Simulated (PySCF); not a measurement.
Cartesian coordinates in Å; atom numbers follow the order of the lines, from 1:
```xyz
29

Ti   -0.064    0.067    0.740
Cl   -0.256    0.283    2.991
N     1.714    0.092    0.178
C     2.401    0.908   -0.782
C     2.554   -0.831    0.900
H     3.189    1.527   -0.308
H     1.692    1.580   -1.286
H     2.896    0.292   -1.558
H     1.961   -1.404    1.634
H     3.044   -1.559    0.223
H     3.348   -0.310    1.469
N    -0.932    1.451   -0.161
C    -1.915    1.444   -1.204
C    -0.582    2.757    0.339
H    -2.873    1.893   -0.873
H    -2.113    0.415   -1.534
H    -1.575    2.023   -2.086
H     0.161    2.677    1.151
H    -0.146    3.399   -0.451
H    -1.459    3.287    0.760
N    -0.808   -1.536    0.142
C    -2.149   -1.747    0.630
C    -0.270   -2.614   -0.636
H    -2.873   -1.877   -0.198
H    -2.482   -0.883    1.232
H    -2.216   -2.638    1.284
H     0.748   -2.370   -0.972
H    -0.228   -3.559   -0.059
H    -0.886   -2.812   -1.536
```

Geometry: PBE0-D3(BJ)/def2-SVP; GIAO absolute shieldings from PySCF 2.14, gas phase, non-relativistic, averaged over equivalent atoms.

At PBE0/pcSseg-1 (pcSseg-2 on Ti) (340 basis functions, 5 min wall time (10 min CPU) on 2 threads of an Intel Xeon, shared host):
```
                                                              atoms  σ (ppm)
                                                                Ti1   -628.3
                                                                Cl2    595.6
                                                         N3/N12/N21    -11.4
                                              C4/C5/C13/C14/C22/C23    140.9
H6/H7/H8/H9/H10/H11/H15/H16/H17/H18/H19/H20/H24/H25/H26/H27/H28/H29    28.16
```

**Question.** Predict the values at PBE/pcSseg-1 (pcSseg-2 on Ti) on the same geometry.

**Answer.** 
```
                                                              atoms  σ at PBE/pcSseg-1 (pcSseg-2 on Ti)  change
                                                                Ti1                              -709.7   -81.4
                                                                Cl2                               542.9   -52.7
                                                         N3/N12/N21                                -7.3    +4.1
                                              C4/C5/C13/C14/C22/C23                               134.9    -6.0
H6/H7/H8/H9/H10/H11/H15/H16/H17/H18/H19/H20/H24/H25/H26/H27/H28/H29                               28.01   -0.15
```

The largest change is at Ti1 (Ti bonded to Cl, 3 N). Cost: 340 basis functions, 4.3 min wall time (8.7 min CPU) on 2 threads of an Intel Xeon, shared host.

The averaged H atoms aren't alike in the static structure (σ from 27 to 29 ppm); the average presumes fast exchange among these sites.
